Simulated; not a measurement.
A set of 12 reactions (redistribution), with CCSD(T)/CBS values in kJ/mol:

```json
{"reaction": "`[OH][AlH][NH][SiH3]` + `C=C[SiH2]O` → `[AlH2][NH][SiH3]` + `O/C=C/[SiH2]O`", "ΔE": "187.2"}
{"reaction": "`[OH][AlH][NH][SiH3]` + `C[O][Al]([SH])[SH]` → `[SiH3][O][Al]([SH])[SH]` + `C[NH][AlH][OH]`", "ΔE": "-70.5"}
{"reaction": "`C[SiH](F)[SeH]` + `NBCF` → `N[SiH](F)[SeH]` + `CBCF`", "ΔE": "84.8"}
{"reaction": "`FC[SiH2][SiH3]` + `[OH][Al]([OH])[SiH3]` → `FC[SiH]([SiH3])[SiH3]` + `[OH][AlH][OH]`", "ΔE": "1.2"}
{"reaction": "`C[As]1C[SiH2]1` + `N[Si](O)(O)O` → `C1[SiH2][AsH]1` + `CO[Si](N)(O)O`", "ΔE": "68.8"}
{"reaction": "`FC[SiH2][SiH3]` + `B[CH](O)[GeH3]` → `B[SiH2][SiH2]CF` + `O[CH2][GeH3]`", "ΔE": "27.0"}
{"reaction": "`C[O][In]([OH])[OH]` + `BrB1BC1` → `C[O][In]([OH])[Br]` + `OB1BC1`", "ΔE": "-152.2"}
{"reaction": "`CO[CH2][AlH][GaH2]` + `CB(O)CO` → `C[B]([GaH2])CO` + `CO[CH2][AlH][OH]`", "ΔE": "38.1"}
{"reaction": "`F[SiH2][SbH2]` + `ClB(Br)Br` → `Cl[SiH2][SbH2]` + `FB(Br)Br`", "ΔE": "-23.3"}
{"reaction": "`[GaH2][CH2][GeH3]` + `C=CC(=C)[SiH3]` → `C=[C]([SiH3])[GeH3]` + `C=C[CH2][GaH2]`", "ΔE": "18.3"}
{"reaction": "`FB1CS1` + `[NH2][Mg][Cl]` → `ClB1CS1` + `[NH2][Mg][F]`", "ΔE": "56.7"}
{"reaction": "`BB(C)F` + `ClB[CH2][SnH3]` → `BB(C)BCl` + `F[CH2][SnH3]`", "ΔE": "290.6"}
```

Gas-phase electronic energies from the program, PBE0-D4/def2-TZVP geometries. CCSD(T)/CBS adds triple-zeta CCSD(T) − MP2 to the extrapolated MP2 energy (def2 sets, frozen cores). This one scheme is used for every species. Functionals use def2-TZVPP. Elements past krypton have def2 core potentials. For As, Br, Ga, Ge, In, Mg, Sb, Se, Sn outer-core shells are correlated without core-valence functions, which leaves a few kJ/mol of doubt a bond. Scalar relativity is left out up to krypton. One conformer a species, not always the lowest. Close contacts that the SMILES don't draw, and that count in the energies: F···B 1.84 Å in `B[SiH2][SiH2]CF`; H···B 1.49 Å in `BrB1BC1`; Ga···O 2.22 Å in `CO[CH2][AlH][GaH2]`; O···Ga 2.33 Å in `C[B]([GaH2])CO`.

(1) Give the mean, mean absolute and largest difference (level minus CCSD(T)/CBS, kJ/mol) for: r2SCAN-D4, PBE0-D4, ωB97M-V, B2PLYP, PBE, r2SCAN, HF/def2-TZVPP, MP2/def2-TZVPP, SCS-MP2/def2-TZVPP, CCSD/def2-TZVPP, CCSD(T)/def2-TZVPP, HF/def2-QZVPP, HF/CBS(def2), CCSD/CBS(def2). (Estimate.)

The largest T1 diagnostic in the set is 0.017, for `C[O][In]([OH])[OH]` (customary mark 0.02).

CCSD(T)/CBS is a level of theory with its own doubt, and the functionals carry their triple-zeta basis error, so these figures describe this set and don't rank the functionals.

## Answers

(1) Computed: 
```
             level  mean  mean absolute  largest
         r2SCAN-D4  -2.6            5.0    -13.6
           PBE0-D4  -2.6            6.4    -20.3
           ωB97M-V  -2.0            4.4    -11.8
            B2PLYP  -0.4            3.4     -6.9
               PBE  -3.0            8.2    -28.5
            r2SCAN  -2.4            5.0    -13.7
     HF/def2-TZVPP  -1.4           13.7    -41.9
    MP2/def2-TZVPP   2.6            4.7     16.4
SCS-MP2/def2-TZVPP   1.4            2.0      7.8
   CCSD/def2-TZVPP   0.2            2.8     -7.3
CCSD(T)/def2-TZVPP   0.5            1.8      5.5
     HF/def2-QZVPP  -1.6           13.5    -41.5
      HF/CBS(def2)  -1.6           13.5    -41.5
    CCSD/CBS(def2)  -0.2            2.1     -5.7
```

Wall times of runs on species here (4 to 14 atoms): PBE0-D4/def2-TZVPP single point (46 runs), 0.45 to 6 s each on 2 to 4 threads, plus one NVIDIA H100 GPU for 4 of the runs; B97M-V/def2-TZVPP single point (34 runs), 1.1 to 19 s each on 2 to 4 threads, plus one NVIDIA H100 GPU for 2 of the runs; wB97M-V/def2-TZVPP single point (46 runs), 1.4 to 23 s each on 2 to 4 threads, plus one NVIDIA H100 GPU for 4 of the runs; PBE0-D4/def2-TZVP relaxation (46 runs), 2.6 to 97 s each on 2 to 4 threads, plus one NVIDIA H100 GPU for 7 of the runs; CCSD(T)/def2-QZVPP single point, 23 s on 4 threads; PBE0-D4/def2-TZVP vibrational analysis (34 runs), 11 s to 4 min each on 2 to 4 threads, plus one NVIDIA H100 GPU for 2 of the runs. They ran on various AMD EPYC, Arm Neoverse and Intel Xeon processors (where recorded). Some hosts and some GPUs were shared with other jobs. The program was a development build.
